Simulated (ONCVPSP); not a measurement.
copper (Cu): ONCV pseudisation with LDA (Perdew-Zunger), scalar-relativistic reference atom.

The input file (ONCVPSP 4.0.1):

```
# ATOM AND REFERENCE CONFIGURATION
# atsym  z   nc   nv     iexc    psfile
  Cu 29.00    5    2        3      upf
#
#   n    l    f
    1    0    2.00
    2    0    2.00
    2    1    6.00
    3    0    2.00
    3    1    6.00
    3    2   10.00
    4    0    1.00
#
# PSEUDOPOTENTIAL AND OPTIMIZATION
# lmax
    2
#
#   l,   rc,      ep,       ncon, nbas, qcut
    0    2.30    0.00    4    8    3.40
    1    2.50    0.35    4    8    3.10
    2    1.55    0.00    3    8    8.40
#
# LOCAL POTENTIAL
# lloc, lpopt,  rc(5),   dvloc0
    4    5    1.40    0.00
#
# VANDERBILT-KLEINMAN-BYLANDER PROJECTORs
# l, nproj, debl
    0    3    0.40
    1    3    2.10
    2    2    3.60
#
# MODEL CORE CHARGE
# icmod, fcfact, rcfact
    0    0.00    0.00
#
# LOG DERIVATIVE ANALYSIS
# epsh1, epsh2, depsh
   -2.00    5.00    0.02
#
# OUTPUT GRID
# rlmax, drl
    6.00    0.01
#
# TEST CONFIGURATIONS
# ncnf
    4
# nvcnf
#   n    l    f
    2
    3    2   10.00
    4    0    0.00
#
    2
    3    2    9.00
    4    0    0.00
#
    2
    3    2    8.00
    4    0    0.00
#
    2
    3    2    9.00
    4    0    2.00
#
```

Command:

```bash
oncvpsp.x < Cu.dat > Cu.out
```

Resulting log (shortened: citation, most of the input echo, consistency checks and plot data are left out):

```
ONCVPSP  (Optimized Norm-Conservinng Vanderbilt PSeudopotential)
scalar-relativistic version 4.0.1

#   n    l    f        energy (Ha)
    1    0    2.00    -3.2462087E+02
    2    0    2.00    -3.8969240E+01
    2    1    6.00    -3.3678590E+01
    3    0    2.00    -4.1949748E+00
    3    1    6.00    -2.6471411E+00
    3    2   10.00    -1.9568364E-01
    4    0    1.00    -1.7878774E-01

Reference configufation results
  iterations    39
  all-electron total energy (Ha)   -1.65225929D+03

Begin loop to  construct optimized pseudo wave functions
and semi-local pseudopoentials for all angular momenta

   Wellstate for l =  0  n =  5
     eigenvalue =   0.2212
     asymptotic potential =   0.7212
     half-point radius =  7.5099

   Wellstate for l =  0  n =  6
     eigenvalue =   0.6212
     asymptotic potential =   1.1212
     half-point radius =  7.8397

Calculating optimized projector #   1

 for l=   0

    Fraction of norm inside rc  0.353578
    Optimizing pswf for qcut=   3.40 a_B^-1,  ecut=   5.78 Ha
    Residual kinetic energy error=  2.13D-04 Ha

    Energy error per electron        Cutoff
         Ha          eV             Ha
         0.01000     0.27211        2.74
         0.00100     0.02721        4.64
         0.00010     0.00272        8.96
         0.00001     0.00027       30.00

Calculating optimized projector #   2

 for l=   0

    Fraction of norm inside rc  0.159997
    Optimizing pswf for qcut=   3.40 a_B^-1,  ecut=   5.78 Ha
    Residual kinetic energy error=  1.99D-04 Ha

    Energy error per electron        Cutoff
         Ha          eV             Ha
         0.01000     0.27211        2.73
         0.00100     0.02721        4.66
         0.00010     0.00272        6.93
         0.00001     0.00027       19.20

Calculating optimized projector #   3

 for l=   0

    Fraction of norm inside rc  0.112834
    Optimizing pswf for qcut=   3.40 a_B^-1,  ecut=   5.78 Ha
    Residual kinetic energy error=  3.35D-04 Ha

    Energy error per electron        Cutoff
         Ha          eV             Ha
         0.01000     0.27211        3.21
         0.00100     0.02721        4.99
         0.00010     0.00272        7.80
         0.00001     0.00027       18.65

WARNING wellstate: moderately localized bound state found for n= 4 l=  1
WARNING scattering state with energy  0.05000000
WARNING will be used for the first projector

   Wellstate for l =  1  n =  4
     eigenvalue =   0.0500
     asymptotic potential =   0.5500
     half-point radius =  5.1473

   Wellstate for l =  1  n =  6
     eigenvalue =   2.1500
     asymptotic potential =   2.6500
     half-point radius =  4.3555

   Wellstate for l =  1  n =  7
     eigenvalue =   4.2500
     asymptotic potential =   4.7500
     half-point radius =  4.0843

Calculating optimized projector #   1

 for l=   1

    Fraction of norm inside rc  0.312732
    Optimizing pswf for qcut=   3.09 a_B^-1,  ecut=   4.79 Ha
    Residual kinetic energy error=  1.99D-04 Ha

    Energy error per electron        Cutoff
         Ha          eV             Ha
         0.01000     0.27211        0.97
         0.00100     0.02721        1.86
         0.00010     0.00272        7.13
         0.00001     0.00027       28.83

Calculating optimized projector #   2

 for l=   1

    Fraction of norm inside rc  0.177730
    Optimizing pswf for qcut=   3.09 a_B^-1,  ecut=   4.79 Ha
    Residual kinetic energy error=  2.09D-02 Ha

    Energy error per electron        Cutoff
         Ha          eV             Ha
         0.01000     0.27211        5.31
         0.00100     0.02721       11.61
         0.00010     0.00272       36.40
         0.00001     0.00027       42.51

Calculating optimized projector #   3

 for l=   1

    Fraction of norm inside rc  0.190678
    Optimizing pswf for qcut=   3.09 a_B^-1,  ecut=   4.79 Ha
    Residual kinetic energy error=  1.23D-01 Ha

    Energy error per electron        Cutoff
         Ha          eV             Ha
         0.01000     0.27211        9.48
         0.00100     0.02721       22.10
         0.00010     0.00272       52.10
         0.00001     0.00027       59.55

   Wellstate for l =  2  n =  5
     eigenvalue =   3.4043
     asymptotic potential =   3.9043
     half-point radius =  2.7259

Calculating optimized projector #   1

 for l=   2

    Fraction of norm inside rc  0.828450
    Optimizing pswf for qcut=   8.39 a_B^-1,  ecut=  35.22 Ha
    Residual kinetic energy error=  2.41D-04 Ha

    Energy error per electron        Cutoff
         Ha          eV             Ha
         0.01000     0.27211       28.04
         0.00100     0.02721       32.57
         0.00010     0.00272       64.92
         0.00001     0.00027      189.20

Calculating optimized projector #   2

 for l=   2

    Fraction of norm inside rc  0.197657
    Optimizing pswf for qcut=   8.39 a_B^-1,  ecut=  35.22 Ha
    Residual kinetic energy error=  3.02D-03 Ha

    Energy error per electron        Cutoff
         Ha          eV             Ha
         0.01000     0.27211       32.14
         0.00100     0.02721       53.76
         0.00010     0.00272      144.47

Construct Vanderbilt / Kleinmman-Bylander projectors

B matrix Hermiticity error, ll=   0
   1   2    1.0779E-05
   1   3   -2.1629E-05
   2   3    8.7249E-06

  Orthonormal projector coefficients  1.6144E+02  5.1096E+00  5.2570E-01

B matrix Hermiticity error, ll=   1
   1   2   -7.0454E-05
   1   3    7.0179E-05
   2   3    1.2021E-04

  Orthonormal projector coefficients  5.0053E+00  1.6498E+00  4.2461E-01

B matrix Hermiticity error, ll=   2
   1   2   -3.6140E-04

  Orthonormal projector coefficients -8.3974E+00 -3.1237E+00

Pseudoatom total energy  -44.996769

Diagnostic tests using Vanderbilt-Kleinman-Bylander pseudopotentials
  1 or more projectors used as specified by nproj input data

   l    rcore       rmatch      e in        delta e   norm test  slope test

   0   2.3034987   2.3734379  -0.1787877  -0.0000005   1.0000165   1.0000321
   0   2.3034987   2.3734379   0.2212123   0.0000003   1.0000658   1.0000658
   0   2.3034987   2.3734379   0.6212123   0.0000003   1.0000963   1.0000963

   1   2.5047230   2.5807718   0.0500000   0.0000007   1.0000452   1.0000452
   1   2.5047230   2.5807718   2.1500000   0.0000160   1.0001411   1.0001411
   1   2.5047230   2.5807718   4.2500000   0.0000366   1.0002430   1.0002430

   2   1.5521055   1.5992308  -0.1956836  -0.0000989   0.9999930   0.9998423
   2   1.5521055   1.5992308   3.4043164  -0.0007845   1.0001605   1.0001605

 Testing for bound ghosts
   n   l    E NL Schr. Eq   E Basis Diag.   E Cutoff

   1   0       -0.178788       -0.173858     65.41

   2   1       -0.028858       -0.005760     62.66

   3   2       -0.195783       -0.193494    143.13

 Testing for highly-localized positive-energy ghosts
       l    <radius>/rc     E Basis Diag.   E Cutoff

       0        0.573962        2.772115     65.41  WARNING - GHOST(+)

       0        0.383919      191.406793     65.41  WARNING - GHOST(+)

       1        0.925523        7.697122     62.66  WARNING - GHOST(+)

Test configuration 0

   n   l     f        eae           eps        diff
   1   0  2.0000 -324.62086911
   2   0  2.0000  -38.96923976
   2   1  6.0000  -33.67858953
   3   0  2.0000   -4.19497476
   3   1  6.0000   -2.64714112
   3   2 10.0000   -0.19568364   -0.19578257   -9.89D-05
   4   0  1.0000   -0.17878774   -0.17878829   -5.47D-07

    Total energies and differences
      AE_ref= -1.65225929D+03  AE_tst= -1.65225929D+03  dif=  0.00D+00
      PS_ref= -4.49967691D+01  PS_tst= -4.49967691D+01  dif=  5.74D-10
      PSP excitation error= -5.74D-10

Test configuration 1

   n   l     f        eae           eps        diff
   1   0  2.0000 -324.94037926
   2   0  2.0000  -39.27899553
   2   1  6.0000  -33.98922222
   3   0  2.0000   -4.51414786
   3   1  6.0000   -2.96740746
   3   2 10.0000   -0.51473664   -0.51491659   -1.80D-04

    Total energies and differences
      AE_ref= -1.65225929D+03  AE_tst= -1.65194928D+03  dif=  3.10D-01
      PS_ref= -4.49967691D+01  PS_tst= -4.46870443D+01  dif=  3.10D-01
      PSP excitation error=  2.90D-04

Test configuration 2

   n   l     f        eae           eps        diff
   1   0  2.0000 -325.56678550
   2   0  2.0000  -39.91760538
   2   1  6.0000  -34.62637066
   3   0  2.0000   -5.13726504
   3   1  6.0000   -3.58562736
   3   2  9.0000   -1.10180958   -1.09941705    2.39D-03

    Total energies and differences
      AE_ref= -1.65225929D+03  AE_tst= -1.65115229D+03  dif=  1.11D+00
      PS_ref= -4.49967691D+01  PS_tst= -4.38906706D+01  dif=  1.11D+00
      PSP excitation error=  9.02D-04

Test configuration 3

psatom: WARNING lschvkbb convergence error n,l,iter=   3   2   3
ea(ii),et,emin,emax -1.957826E-01 -2.153608E-01 -2.153608E-01 -2.153608E-01
run_config: WARNING for fully non-local PS atom, stg. 1
 WARNING no output for configuration 4

Test configuration 4

   n   l     f        eae           eps        diff
   1   0  2.0000 -324.81207852
   2   0  2.0000  -39.18168459
   2   1  6.0000  -33.88882504
   3   0  2.0000   -4.38831506
   3   1  6.0000   -2.83595273
   3   2  9.0000   -0.35982355   -0.35688450    2.94D-03
   4   0  2.0000   -0.22224103   -0.22263832   -3.97D-04

    Total energies and differences
      AE_ref= -1.65225929D+03  AE_tst= -1.65218562D+03  dif=  7.37D-02
      PS_ref= -4.49967691D+01  PS_tst= -4.49243639D+01  dif=  7.24D-02
      PSP excitation error=  1.27D-03
```

The run took about 4.1 s on one core of a shared server CPU.
